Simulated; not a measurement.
Problem. Name a neutral molecule of C, F, Si and H with size of the dipole moment (PBE/def2-TZVPP) between 1.00 and 1.30 D and HOMO energy (ωB97M-V/def2-TZVPP) between -9.95 and -9.65 eV (PBE0-D4/def2-TZVP geometry).

Solution. `C[SiH2][SiH](C)F` (1.06 D, -9.80 eV). Other molecules can fit too; these were computed, each in one conformer that needn't be the lowest.

Wall times of runs on this molecule (14 atoms): PBE0-D4/def2-TZVPP single point, 1.9 s; PBE0-D4/def2-TZVP vibrational analysis, 1.8 min. They ran on 4 threads of AMD EPYC 9R45. The hosts were shared, and the program was a development build.
